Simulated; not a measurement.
C13H30Si13 was relaxed with r2SCAN-D4 (def2-SVP) in these states: charge +1 doublet, charge -1 doublet, neutral singlet. The geometries follow in no particular order.

Single mean-field runs in def2-SVP are fitted with def2-universal-jkfit.

A:

Cartesian coordinates in Å:
```
Si 0.6110 2.2896 -1.8069
Si -2.8293 1.0457 -2.2843
Si -0.0892 0.0465 -4.7922
Si 1.9031 -1.3328 -1.8661
Si -1.5526 -2.5331 -2.3428
C -1.6306 2.2892 0.7311
C 1.1624 3.1552 1.4121
C 1.9563 0.6793 1.1311
C -0.1540 1.2155 2.4764
C -0.6364 -0.2331 0.3750
C 0.1935 -2.8244 0.6475
C 0.6755 -1.1099 2.4383
C 2.9111 -1.7470 1.3319
Si -0.9575 1.7725 -3.4625
Si -0.1906 3.3523 0.0846
Si -3.1506 2.3968 -0.4092
Si 0.9685 0.3539 -0.5169
Si -1.9897 -0.6936 -0.9871
Si 0.3443 -1.8771 -3.5222
Si 1.9744 -2.7172 -0.0147
Si -0.9272 -3.8364 -0.5111
C -1.1632 0.9161 1.3290
C 1.2311 1.7351 2.0094
C 2.0719 -0.6219 1.9708
C 0.0440 -0.0386 3.3175
C -0.3073 -1.4835 1.2898
H 1.9343 2.8659 -2.2574
H -4.1504 1.0011 -3.0323
H 1.2206 0.5232 -5.3693
H -0.9537 -0.2422 -5.9918
H 3.2877 -0.9284 -2.3194
H -2.6116 -3.3128 -3.1028
H -1.9769 2.8697 1.6144
H 2.1532 3.4520 1.0212
H 0.9261 3.8668 2.2266
H 2.9779 1.0473 0.9130
H -0.6068 2.0048 3.1093
H 0.3018 -3.5183 1.5100
H 0.8308 -2.0255 3.0434
H 3.8620 -1.3385 0.9429
H 3.1867 -2.4708 2.1230
H -1.2445 2.9618 -4.3624
H -0.6195 4.7931 0.0233
H -3.4099 3.8666 -0.6213
H -4.3559 1.8806 0.3356
H -3.1411 -1.1192 -0.0781
H 0.8653 -2.9529 -4.4591
H 2.5533 -4.1016 -0.1221
H -0.2002 -5.1316 -0.7684
H -2.1794 -4.2212 0.2359
H -2.0577 0.4819 1.8270
H 1.8379 1.8163 2.9385
H 2.6027 -0.3278 2.9035
H 0.6941 0.1791 4.1855
H -0.9262 -0.3911 3.7121
H -1.2695 -1.7279 1.7909
```

B:

```xyz
56

Si    2.603   -0.995    0.962
Si    0.351   -0.053    3.686
Si    3.366    2.273    2.777
Si    2.000    2.022   -0.776
Si   -0.303    3.222    1.800
C    -0.514   -2.425    1.475
C     0.946   -3.385   -0.955
C     0.569   -1.071   -2.057
C    -1.385   -2.246   -0.900
C    -0.780    0.008    0.284
C    -1.438    2.199   -1.189
C    -1.808   -0.130   -2.118
C     0.065    1.024   -3.495
Si    2.608    0.057    3.055
Si    1.198   -2.924    0.851
Si   -0.603   -2.144    3.362
Si    0.950   -0.086   -0.479
Si   -0.890    0.958    1.972
Si    1.960    3.299    1.187
Si    0.133    2.402   -2.217
Si   -1.757    3.630    0.036
C    -1.276   -1.502    0.466
C    -0.047   -2.443   -1.661
C    -0.477   -0.290   -2.901
C    -2.369   -1.512   -1.803
C    -1.717    0.707   -0.807
H     3.896   -1.137    0.225
H     0.093    0.639    4.986
H     4.772    2.259    2.267
H     3.302    3.008    4.077
H     3.300    1.845   -1.492
H    -0.563    3.922    3.095
H    -1.038   -3.404    1.398
H     1.896   -3.445   -1.515
H     0.533   -4.411   -0.951
H     1.477   -1.240   -2.665
H    -1.789   -3.251   -0.677
H    -2.204    2.431   -1.963
H    -2.519    0.399   -2.779
H     1.036    0.858   -3.993
H    -0.624    1.377   -4.285
H     3.523   -0.726    3.946
H     1.822   -4.002    1.678
H     0.063   -3.313    4.012
H    -2.035   -2.074    3.788
H    -2.339    0.895    2.366
H     2.444    4.673    0.836
H     0.268    3.773   -2.801
H    -1.580    4.905   -0.722
H    -3.157    3.538    0.556
H    -2.316   -1.413    0.841
H    -0.317   -2.927   -2.620
H    -0.712   -0.952   -3.758
H    -2.532   -2.081   -2.734
H    -3.350   -1.421   -1.305
H    -2.734    0.678   -0.364
```

C:

```xyz
56

Si   -2.611   -0.768   -1.216
Si    0.125   -0.751   -3.626
Si   -2.302    2.259   -3.583
Si   -1.421    2.616    0.154
Si    1.313    2.627   -2.259
C     0.106   -2.761   -0.916
C    -1.889   -2.831    1.326
C    -1.129   -0.419    2.016
C     0.610   -2.219    1.496
C     0.741   -0.198   -0.155
C     1.796    2.046    1.029
C     1.375   -0.045    2.376
C    -0.273    1.765    3.186
Si   -2.109   -0.083   -3.399
Si   -1.770   -2.827   -0.569
Si    0.513   -2.875   -2.770
Si   -1.087    0.291    0.226
Si    1.335    0.308   -1.921
Si   -0.908    3.334   -2.016
Si    0.240    2.890    1.744
Si    2.597    3.052   -0.372
C     0.885   -1.778    0.027
C    -0.827   -1.944    2.009
C    -0.050    0.265    2.903
C     1.610   -1.548    2.426
C     1.680    0.484    0.942
H    -4.013   -0.474   -0.774
H     0.725   -0.443   -4.964
H    -3.726    2.661   -3.339
H    -1.935    2.692   -4.972
H    -2.813    2.941    0.608
H     1.924    2.969   -3.584
H     0.423   -3.769   -0.572
H    -2.901   -2.546    1.666
H    -1.739   -3.875    1.658
H    -2.122   -0.256    2.476
H     0.770   -3.313    1.531
H     2.527    2.215    1.849
H     2.094    0.451    3.054
H    -1.321    1.947    3.483
H     0.345    2.053    4.056
H    -2.993   -0.756   -4.408
H    -2.346   -4.081   -1.150
H    -0.285   -4.008   -3.340
H     1.968   -3.197   -2.955
H     2.767   -0.151   -2.030
H    -1.032    4.824   -2.150
H     0.588    4.264    2.226
H     2.697    4.474    0.093
H     3.989    2.553   -0.629
H     1.963   -1.984   -0.140
H    -0.816   -2.243    3.078
H    -0.114   -0.247    3.886
H     1.487   -1.922    3.458
H     2.643   -1.785    2.114
H     2.701    0.114    0.708
```

Task: Judge from the bond lengths which geometry belongs to which state (an estimate).

Result: A is the charge -1 doublet (Si1–Si15 2.313 Å, Si4–Si20 2.313 Å, C8–Si17 1.949 Å); B is the charge +1 doublet (Si1–Si15 2.389 Å, Si4–Si20 2.389 Å, C8–Si17 1.900 Å); C is the neutral singlet (Si1–Si15 2.316 Å, Si4–Si20 2.316 Å, C8–Si17 1.926 Å).

At r2SCAN-D4/def2-SVP the highest occupied level of the relaxed charge -1 doublet lies above zero (up to 0.92 eV). By energy differences its removal costs 0.17 eV (each at its own geometry, to the charge 0 singlet, at PBE0-D4/def2-SVP).

Run times: 3 timed runs behind this (r2SCAN-D4/def2-SVP relaxation; inputs of 56 atoms) took 68 s to 1.8 min of wall time each, on one NVIDIA H100 GPU, with 2 threads of AMD EPYC 7R13. Launch command: `dft run in.yaml --threads 2 --pin off --events-out ev --progress --plain --max-ram 32768MiB --backend cuda --devices 0, --max-vram 18GiB`. The hosts and some GPUs were shared, and the program was a development build.
